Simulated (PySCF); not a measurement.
**Structure from 2D NMR**

Compound of formula C₇H₁₃FO₂. Correlations simulated from computed shifts and the bond graph:

HSQC (one-bond C–H):
```
  δH     δC
4.00  108.8
3.25   54.6
2.04   18.1
1.74   16.3
```

HMBC (two and three bonds, from the bond graph):
```
  δH                        δC
4.00  168.8, 114.5, 54.6, 16.3
3.25                     108.8
2.04              168.8, 114.5
1.74       168.8, 114.5, 108.8
```

Carbons without hydrogens: δ 168.8, 114.5.

PySCF calculation with NMR shieldings at PBE0/pcSseg-1/GIAO and geometry from PBE0-D3(BJ)/def2-SVP; single conformer, averaged over atoms made equivalent by symmetry, fast rotation or ring inversion, isolated molecule, no relativistic terms.

Referencing at the same level of theory: $^{1}$H (σ = 31.27 ppm) and $^{13}$C (σ = 184.41 ppm) vs TMS.

Exchangeable hydrogens are left out of these lists.

Q: Which molecule is this?

A: SMILES COC(OC)/C(C)=C(\C)F.

Atom-mapped SMILES (the numbers label the heavy atoms): `[CH3:1][O:2][CH:3]([O:4][CH3:5])/[C:6]([CH3:7])=[C:8](\[CH3:9])[F:10]`. Hydrogens are named by the atom that carries them.

δC 168.8 is C8, a fully substituted alkene carbon. δC 114.5 is C6, a fully substituted alkene carbon. δC 108.8 is C3, an sp3 carbon bearing two oxygens (δH 4.00). δC 54.6 is C1/C5, a methyl carbon bonded to O (δH 3.25). δC 18.1 is C9, an allylic methyl carbon (δH 2.04). δC 16.3 is C7, an allylic methyl carbon (δH 1.74). HMBC from δH 4.00 reaches the proton-free carbons C8, C6. HMBC from δH 2.04 reaches the proton-free carbons C8, C6. HMBC from δH 1.74 reaches the proton-free carbons C8, C6.

The data come from this structure; uniqueness wasn't tested.

Shifts are as computed. Against solution values, carbons near 30 ppm lie about +2 ppm off and those near 130 ppm about +5 ppm. Of 1309 compounds with measured shifts, 239 miss one by over three times the rms of a fit or turn the order of signals round; such compounds aren't used in these exercises.

Run time: the PBE0/pcSseg-1 NMR shielding run behind this (23 atoms in its input) took 59 s of wall time on one thread of Arm Neoverse V2, with a peak memory of 1.2 GiB. The host was shared, so the time is rough.
